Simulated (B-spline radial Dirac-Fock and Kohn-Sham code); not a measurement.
Neutral protactinium: differential elastic cross section for positrons at 783 eV

Level of theory: relativistic (Dirac) partial waves in the static field of the Dirac-Fock atom, without polarisation or absorption potentials; a radial finite-basis atomic code.

```
θ (°)  dσ/dΩ (Å²/sr)
    0            118
  0.5            116
    1            112
    2           96.4
    4           57.0
    8           14.9
   12           4.93
   16           2.13
   24          0.706
   32          0.332
   45          0.133
   60         0.0626
   75         0.0358
   90         0.0233
  105         0.0167
  120         0.0129
  135         0.0107
  150        0.00934
  165        0.00864
  180        0.00842
```

Q: What integrated cross sections go with this distribution?

A: The total elastic cross section is 4.64 Å², the first transport cross section 0.362 Å² and the second, weighted with (3/2) sin²θ, 0.675 Å². The mean deflection is ⟨1 − cos θ⟩ = 0.0781, and 1.9 % of the collisions scatter beyond 90°.

Values without a named source are computed, but for edge energies of neutral atoms, which are taken from tables.
